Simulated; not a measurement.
**Relaxing a trial structure of CH7BSiSn**

The starting geometry of this gas-phase singlet was optimised with GFN2-xTB.

| atom | x (Å) | y (Å) | z (Å) |
| --- | --- | --- | --- |
| C | -0.1312 | -1.9094 | -1.5097 |
| B | 1.1851 | 0.7575 | -0.3908 |
| Si | 1.3921 | -1.1728 | -0.7218 |
| Sn | -1.6355 | -0.8622 | -0.0473 |
| H | 1.9222 | 1.2260 | 0.4121 |
| H | 1.1273 | 1.3904 | -1.3975 |
| H | 2.1766 | -2.3092 | -0.1818 |
| H | -0.1926 | -2.9953 | -1.5325 |
| H | -0.3486 | -1.5279 | -2.5064 |
| H | -0.8266 | -1.6611 | 1.4016 |
| H | 0.0074 | 0.7565 | 0.1087 |

Question: Where would you expect an optimisation with PBE0-D3(BJ)/def2-SVP to take it?

Answer: A new bond forms, giving a structure with H10 bridging Si3 and Sn4, H11 bridging Sn4 and B2, given below by its coordinates. Distances that change by over a tenth: Si3–Sn4 (3.12 → 2.69 Å), Sn4–H10 (1.84 → 2.04 Å), Sn4–H11 (2.31 → 2.01 Å). Contacts that close: Si3–H10 (3.11 → 1.68 Å).

The energy falls by 0.80 eV over 14 steps:

```json
{"step": "1", "E − E(last) (eV)": "0.799"}
{"step": "2", "E − E(last) (eV)": "0.571"}
{"step": "4", "E − E(last) (eV)": "0.377"}
{"step": "5", "E − E(last) (eV)": "0.305"}
{"step": "7", "E − E(last) (eV)": "0.106"}
{"step": "8", "E − E(last) (eV)": "0.037"}
{"step": "10", "E − E(last) (eV)": "0.002"}
{"step": "11", "E − E(last) (eV)": "0.000"}
{"step": "13", "E − E(last) (eV)": "0.000"}
{"step": "14", "E − E(last) (eV)": "0.000"}
```

Final geometry (Å):

```
atom    x (Å)    y (Å)    z (Å)
   C  -0.2040  -1.8433  -1.5360
   B   1.0584   0.6329  -0.3565
  Si   1.1521  -1.3589  -0.3584
  Sn  -1.4493  -0.7888   0.0283
   H   1.5395   1.2196   0.5916
   H   1.1876   1.1107  -1.4693
   H   2.1749  -2.3607   0.0718
   H  -0.5083  -2.8914  -1.6689
   H  -0.1925  -1.2967  -2.4886
   H   0.1729  -1.5513   0.9960
   H  -0.2551   0.8203  -0.1755
```

Frequencies at the end are all real (lowest 200 cm⁻¹). Atoms past krypton carry core potentials, without spin–orbit terms. Run with an electronic-structure code, 40 s on 2 threads of Arm Neoverse V2 (shared host).
